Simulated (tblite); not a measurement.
Parent: `[CH3:1][C@@H:2]1[SiH2:3][CH2:4][Si@H:5]1[CH2:6][Cl:7]` with C4–Si5–C6–Cl7 -74°, C4H11ClSi2.

Structures optimised with GFN2-xTB, isolated species. One conformer each, not checked by frequencies here.

| coordinate of the parent | value |
| --- | --- |
| C1–C2 | 1.524 Å |
| C2–Si3 | 1.929 Å |
| Si3–C4 | 1.920 Å |
| C4–Si5 | 1.915 Å |
| Si5–C6 | 1.910 Å |
| C6–Cl7 | 1.783 Å |
| C2–Si5 | 1.926 Å |
| C1–C2–Si3 | 116.4° |
| C1–C2–Si5 | 116.4° |
| Si3–C2–Si5 | 91.6° |
| C2–Si3–C4 | 87.9° |
| Si3–C4–Si5 | 92.2° |
| C4–Si5–C6 | 113.2° |
| C2–Si5–C4 | 88.2° |
| C2–Si5–C6 | 113.3° |
| Si5–C6–Cl7 | 108.3° |

Q: How does the shared frame change in `[CH3:1][CH2:2][C@@H:3]1[SiH2:4][CH2:5][Si@@H:6]1[CH2:7][Cl:8]` with C1–C2–C3–Si4 -68°, C5–Si6–C7–Cl8 -171°, C2–C3–Si4–C5 -133°, C3–Si4–C5–Si6 9°, Si4–C5–Si6–C7 105°, C2–C3–Si6–C5 132°, C5H13ClSi2? Atoms pair as C1 = C2, C2 = C3, Si3 = Si4, C4 = C5, Si5 = Si6, C6 = C7, Cl7 = Cl8 (parent first).

A: 
```
    parent    relative  value in the relative  change
     C1–C2       C2–C3                1.525 Å  +0.001
    C2–Si3      C3–Si4                1.929 Å   0.000
    Si3–C4      Si4–C5                1.920 Å   0.000
    C4–Si5      C5–Si6                1.917 Å  +0.002
    Si5–C6      Si6–C7                1.910 Å   0.000
    C6–Cl7      C7–Cl8                1.783 Å   0.000
    C2–Si5      C3–Si6                1.924 Å  -0.002
 C1–C2–Si3   C2–C3–Si4                 117.8°    +1.4
 C1–C2–Si5   C2–C3–Si6                 119.5°    +3.1
Si3–C2–Si5  Si4–C3–Si6                  91.5°    -0.1
 C2–Si3–C4   C3–Si4–C5                  87.5°    -0.4
Si3–C4–Si5  Si4–C5–Si6                  92.0°    -0.2
 C4–Si5–C6   C5–Si6–C7                 110.5°    -2.7
 C2–Si5–C4   C3–Si6–C5                  87.7°    -0.5
 C2–Si5–C6   C3–Si6–C7                 113.2°    -0.1
Si5–C6–Cl7  Si6–C7–Cl8                 109.1°    +0.8
```

No shared bond changes by more than 0.004 Å. Bonds of the relative outside the shared frame: C1–C2 1.523 Å. Point group C1 → C1.

Q: How does the shared frame change in `[CH3:1][C@@H:2]1[SiH2:3][CH2:4][Si@@H:5]1[CH3:6]` with C1–C2–Si3–C4 -132°, C2–Si3–C4–Si5 9°, Si3–C4–Si5–C6 106°, C1–C2–Si5–C4 132°, C4H12Si2? Atoms pair as C1 = C1, C2 = C2, Si3 = Si3, C4 = C4, Si5 = Si5, C6 = C6 (parent first).

A: 
```
    parent    relative  value in the relative  change
     C1–C2       C1–C2                1.523 Å  -0.001
    C2–Si3      C2–Si3                1.926 Å  -0.003
    Si3–C4      Si3–C4                1.917 Å  -0.003
    C4–Si5      C4–Si5                1.921 Å  +0.006
    Si5–C6      Si5–C6                1.896 Å  -0.014
    C2–Si5      C2–Si5                1.931 Å  +0.005
 C1–C2–Si3   C1–C2–Si3                 117.9°    +1.5
 C1–C2–Si5   C1–C2–Si5                 118.5°    +2.1
Si3–C2–Si5  Si3–C2–Si5                  91.6°     0.0
 C2–Si3–C4   C2–Si3–C4                  87.5°    -0.4
Si3–C4–Si5  Si3–C4–Si5                  92.2°     0.0
 C4–Si5–C6   C4–Si5–C6                 112.7°    -0.5
 C2–Si5–C4   C2–Si5–C4                  87.3°    -0.9
 C2–Si5–C6   C2–Si5–C6                 113.8°    +0.5
```

Of the parent's bonds, Si5–C6 changes most (-0.014 Å). Point group C1 → C1.

All values are computed, not measured.

Time and hardware: 3 timed runs behind this (GFN2-xTB geometry optimisation; inputs of 18 to 21 atoms) took 1.7 to 2.8 s of wall time each, on one thread of Arm Neoverse N1. The hosts were shared with other jobs, which can slow a run.
